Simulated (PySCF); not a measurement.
A side-by-side comparison of computed properties.

First species: C4H13NS2Si.
SMILES: `CN[SiH2]S[C@@H](C)CS`

Second species: C₆H₈OSSi.
InChI=1S/C6H8OSSi/c1-4-5(2)9-7-6(3)8/h1H,2,9H2,3H3

Levels: PBE0/pcSseg-1 for HOMO energy, LUMO energy and HOMO–LUMO gap. Geometries: GFN2-xTB. Each species is one conformer at its optimised geometry, gas phase, non-relativistic unless stated; the electronic structure was computed with PySCF and density fitting.

The conformers computed, where there is a choice (atom-mapped SMILES and torsion angles):
- `[CH:1]#[C:2][C:3](=[CH2:4])[SiH2:5][O:6][C:7]([CH3:8])=[S:9]`: C2–C3–Si5–O6 -20°, C3–Si5–O6–C7 176°, Si5–O6–C7–C8 179°

The conformers of `CN[SiH2]S[C@@H](C)CS` aren't listed.

Values for the first species:

```
HOMO energy   : -6.69 eV
LUMO energy   : -0.07 eV
HOMO–LUMO gap : 6.62 eV
```

(1) Estimate the same properties for the second species, and the change in each.

## Answers

(1) 
```csv
property,first,second,second less first
HOMO energy,-6.69 eV,-6.69 eV,0.00 eV
LUMO energy,-0.07 eV,-1.56 eV,-1.49 eV
HOMO–LUMO gap,6.62 eV,5.13 eV,-1.49 eV
```

Of two timed runs behind this (PBE0/pcSseg-1 NMR shielding; inputs of 17 to 21 atoms), the shorter took 66 s of wall time and the longer 72 s, on one thread of Arm Neoverse N1. The hosts were shared, so the times are rough.
